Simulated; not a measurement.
Program: an electronic-structure code.

The input (input.yaml):

```yaml
crystal:
  periodic: [false, false, false]
  atoms:
    - { symbol: Zr, position_ang: [0.007455, 0.011262, 0.128513] }
    - { symbol: Cl, position_ang: [0.134073, 0.274022, 2.489489] }
    - { symbol: Cl, position_ang: [2.186006, -0.109135, -0.819559] }
    - { symbol: F, position_ang: [-0.90547, 1.502259, -0.610225] }
    - { symbol: O, position_ang: [-0.955403, -1.558068, -0.286345] }
    - { symbol: H, position_ang: [-1.42746, -2.348541, -0.486572] }
basis:
  gaussian: { orbitals: def2-SVP }
hamiltonian:
  xc: hf
md:
  timestep: 0.25
  n_steps: 25
  ensemble: npt_langevin
  temperature: 1500.0
  initial_velocities: maxwell_boltzmann
  seed: 975854
  pressure: 1.0
```

Run as:

```bash
$ dft run input.yaml --threads 1 --pin off --max-ram 2048MiB --backend cpu --events-out ev --progress --plain --runs-dir out
```

Does this input run?

The input was rejected before any iteration.

```
Error: invalid value for `basis.gaussian`: such a run doesn't read md.pressure; remove what it names
```

The run behind this (6 atoms in its input) lasted 0.02 s of wall time on one thread of Arm Neoverse V2. The host was shared with other jobs. The program was a development build.
